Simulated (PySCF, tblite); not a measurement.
Isomers of C5H10N2. Computed with GFN2-xTB (tblite): harmonic, unscaled wavenumbers at the GFN2-xTB geometry, gas phase. This tight-binding method is rough: wavenumbers can miss measured ones by several per cent, in bad cases by 10 to 20. One conformer each.

Electronic energies: PBE0/pcSseg-1 single points on the GFN2-xTB geometries (PySCF, gas phase).

| SMILES | electronic energy, lowest = 0 (kcal/mol) |
| --- | --- |
| C=CN(CC)N=C | 28.1 |
| [H]/N=C/C(C)=N/CC | 0.7 |
| NN=C1CCCC1 | 0.0 |
| CCN1CCC=N1 | 6.7 |
| C/C=N/C/C=N/C | 8.8 |
| C=CCN(N)C=C | 35.4 |
| C=CCN/N=C\C | 27.6 |
| C=C/C=N/NCC | 19.6 |
| C=CN1CCCN1 | 20.5 |

Task: How do GFN2-xTB zero-point energies change the relative energies?

Result: 
```json
{"SMILES": "NN=C1CCCC1", "ZPE (kcal/mol)": "92.6", "of it from modes above 1550 cm⁻¹": "46.2", "electronic (kcal/mol)": "0.0", "with ZPE, lowest = 0 (kcal/mol)": "2.0", "lowest mode (cm⁻¹)": "83", "rings": "1"}
{"SMILES": "[H]/N=C/C(C)=N/CC", "ZPE (kcal/mol)": "89.8", "of it from modes above 1550 cm⁻¹": "48.0", "electronic (kcal/mol)": "0.7", "with ZPE, lowest = 0 (kcal/mol)": "0.0", "lowest mode (cm⁻¹)": "43", "rings": "0"}
{"SMILES": "CCN1CCC=N1", "ZPE (kcal/mol)": "91.9", "of it from modes above 1550 cm⁻¹": "45.3", "electronic (kcal/mol)": "6.7", "with ZPE, lowest = 0 (kcal/mol)": "8.0", "lowest mode (cm⁻¹)": "70", "rings": "1"}
{"SMILES": "C/C=N/C/C=N/C", "ZPE (kcal/mol)": "89.0", "of it from modes above 1550 cm⁻¹": "47.1", "electronic (kcal/mol)": "8.8", "with ZPE, lowest = 0 (kcal/mol)": "7.3", "lowest mode (cm⁻¹)": "39", "rings": "0"}
{"SMILES": "C=C/C=N/NCC", "ZPE (kcal/mol)": "89.8", "of it from modes above 1550 cm⁻¹": "48.3", "electronic (kcal/mol)": "19.6", "with ZPE, lowest = 0 (kcal/mol)": "18.8", "lowest mode (cm⁻¹)": "57", "rings": "0"}
{"SMILES": "C=CN1CCCN1", "ZPE (kcal/mol)": "91.9", "of it from modes above 1550 cm⁻¹": "45.8", "electronic (kcal/mol)": "20.5", "with ZPE, lowest = 0 (kcal/mol)": "21.9", "lowest mode (cm⁻¹)": "61", "rings": "1"}
{"SMILES": "C=CCN/N=C\\C", "ZPE (kcal/mol)": "89.6", "of it from modes above 1550 cm⁻¹": "48.5", "electronic (kcal/mol)": "27.6", "with ZPE, lowest = 0 (kcal/mol)": "26.7", "lowest mode (cm⁻¹)": "41", "rings": "0"}
{"SMILES": "C=CN(CC)N=C", "ZPE (kcal/mol)": "89.8", "of it from modes above 1550 cm⁻¹": "48.4", "electronic (kcal/mol)": "28.1", "with ZPE, lowest = 0 (kcal/mol)": "27.4", "lowest mode (cm⁻¹)": "73", "rings": "0"}
{"SMILES": "C=CCN(N)C=C", "ZPE (kcal/mol)": "89.6", "of it from modes above 1550 cm⁻¹": "51.6", "electronic (kcal/mol)": "35.4", "with ZPE, lowest = 0 (kcal/mol)": "34.4", "lowest mode (cm⁻¹)": "52", "rings": "0"}
```

The zero-point energies span 3.6 kcal/mol, from `C/C=N/C/C=N/C` to `NN=C1CCCC1`. With it `[H]/N=C/C(C)=N/CC` becomes the lowest.

Task: And how do the electronic energies of GFN2-xTB itself compare?

Result: `NN=C1CCCC1` 2.9; `[H]/N=C/C(C)=N/CC` 17.9; `CCN1CCC=N1` 0.0; `C/C=N/C/C=N/C` 16.3; `C=C/C=N/NCC` 27.1; `C=CN1CCCN1` 17.3; `C=CCN/N=C\C` 33.6; `C=CN(CC)N=C` 25.4; `C=CCN(N)C=C` 46.9 kcal/mol, lowest = 0. Against the energies above, taken from the same isomer `NN=C1CCCC1`, the largest difference is 14.3 kcal/mol.

Task: What do entropy and thermal enthalpy add at 298.15 K and 1 bar (rigid rotor, harmonic oscillator, one conformer each)?

Result: 
```csv
SMILES,point group,symmetry number,S (cal/(mol K)),H − H(0) (kcal/mol),ZPE + H − H(0) − TS (kcal/mol)
NN=C1CCCC1,C1,1,81.6,4.97,73.2
CCN1CCC=N1,C1,1,84.1,5.18,72.0
C/C=N/C/C=N/C,C1,1,92.3,6.16,67.7
C=C/C=N/NCC,C1,1,89.9,5.95,68.9
C=CN1CCCN1,C1,1,83.4,5.10,72.1
C=CCN/N=C\C,C1,1,92.6,6.07,68.1
C=CN(CC)N=C,C1,1,88.3,5.85,69.3
C=CCN(N)C=C,C1,1,91.2,6.05,68.5
```

Not tabulated: `[H]/N=C/C(C)=N/CC` (point group not settled).

Wall time of the runs with 17 atoms in the input, where recorded: PBE0/pcSseg-1 NMR shielding in PySCF (9 runs), 16 to 69 s each. They ran on one thread of various Arm Neoverse and Intel Xeon processors (where recorded). Each time covers all that its run computed. Some hosts were shared, so the times are rough.
